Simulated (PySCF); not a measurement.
Work out the structure from these simulated measurements.

Formula: C3H12GaN.

| Item | Value |
| --- | --- |
| Dipole | 4.68 D [CAM-B3LYP/def2-SVPD] |
| Polarisability | 80.8 au [CAM-B3LYP/def2-SVPD] |
| Couplings | largest of the computed one-bond spin–spin couplings (means over like bonds): 13C–1H +144.2 (×9), 15N–13C -5.3 (×3) Hz [B3LYP/pcJ-1 (pcSseg-1 on Ga), spin–dipole term left out for some pairs] |
| 13C NMR | chemical shifts (computed TMS as zero) by class: 50.5 (3 C) ppm [GIAO PBE/pcSseg-1] |
| Triplet | lowest triplet excitation (Tamm–Dancoff): 6.36 eV [TDA CAM-B3LYP/def2-SVPD] |
| Rotational structure | rotational constants A, B, C: 4.596, 1.874, 1.874 GHz [PBE0-D3(BJ)/def2-SVP] |
| XPS | C1s 292.0 (×3), N1s 406.3 eV [ΔSCF SCAN, pcX-2 on the ionised atom, pcseg-1 elsewhere, spin-free X2C] |
| UV, strongest line | among the 10 lowest singlet transitions: S7 at 8.38 eV (148 nm, f = 0.251) [TDDFT CAM-B3LYP/def2-SVPD] |
| Valence photoelectron | vertical ionisation energy: 9.81 eV [ΔSCF CAM-B3LYP/def2-SVPD] |

Electronic properties: PySCF, gas phase, density fitting. Levels stand in brackets. Geometry: PBE0-D3(BJ)/def2-SVP; no solvent, vibrations or thermal averaging. The calculation (core ionisation apart) is non-relativistic and has no spin–orbit coupling, an omission that weighs most on gallium. NMR values are class means; diastereotopic atoms form classes of their own.

Question: What is the compound? Reason from the data.

Answer: Numbering: `[CH3:1][N+:2]([CH3:3])([CH3:4])[GaH3-:5]`. 3 carbons fall into 1 class: N-methyl carbon [C1/C3/C4] (50.5 ppm, 3 C). The couplings run between: +144.2 Hz, N-methyl carbon [C1] and its hydrogen (with 8 like pairs); -5.3 Hz, nitrogen bonded to 3 C and Ga [N2] and N-methyl carbon [C1] (with 2 like pairs). The core levels belong to: C1s 292.0 eV, N-methyl carbon [C1/C3/C4]; N1s 406.3 eV, nitrogen bonded to 3 C and Ga [N2]. No core level of Ga was computed. By its constants the optimised geometry is a nearly prolate symmetric top. Structure: `[N+](C)(C)(C)[GaH3-]`. Computed isomers that give other values at the same levels: `[CH3][Ga]([CH3])([CH3])<-[NH3]` (core binding energies: C1s 288.9 (×3), N1s 407.0 eV). The assignments are read from this structure; whether some other isomer fits the data as well wasn't checked.

Cost: 6 timed runs behind this (inputs of 17 atoms) needed 18 s to 1.9 min of wall time each (median 26 s), on one thread of Arm Neoverse V1 or Intel Xeon 6975P-C. Of these: PBE/pcSseg-1 NMR shielding, 21 s; PBE0-D3(BJ)/def2-SVP geometry optimisation, 31 s; TDDFT CAM-B3LYP/def2-SVPD, 1.9 min. The times give a sense of scale, and aren't a controlled comparison. The hosts were shared with other jobs.
